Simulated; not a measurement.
Species: Es III. Configuration: [Hg] 5f(up 5.5, down 5.5) 7s(up 0.5, down 0.5) 6p(up 3, down 2) (fractional occupations, a model configuration). Method: scalar-relativistic Kohn-Sham, PBE, spin-polarised, spherical densities, finite nucleus; Fermi nuclear charge, rms radius 5.85 fm (estimated from 0.836 A^(1/3) + 0.57 fm); computed with a radial shooting solver on a logarithmic mesh with Libxc functionals.

Normalised radial functions P(r) = r R(r), r in bohr:

```
   r/bohr * 6p up, o 6p down (the largest magnitude, 0.925, reaches the edge; | marks zero, & curves that meet)
 0.001299                             &
 0.002083                             &
  0.00334                             |&
 0.005355                             |&
 0.008516                             | &
  0.01365                             |   &
  0.02189                             |    &
  0.03509                             |   &
  0.05626                            &|
  0.09019                      &      |
   0.1446                           & |
   0.2318                             |         &
   0.3717                          &  |
   0.5958                &            |
   0.9476                             |             &
    1.519                             |                          &
    2.436                             |           &
    3.905                             | &
     6.26                             &
    10.04                             &
```

6p up: eigenvalue -43.220 eV, 4 radial nodes at r = 0.0539, 0.153, 0.348, 0.774 bohr, <r> = 1.59 bohr, 90 % of the charge inside 2.30 bohr. 6p down: eigenvalue -42.484 eV, 4 radial nodes at r = 0.0539, 0.153, 0.348, 0.773 bohr, <r> = 1.60 bohr, 90 % of the charge inside 2.31 bohr.

Time and hardware: the run behind this needed 0.48 s of wall time on one thread (processor not recorded).
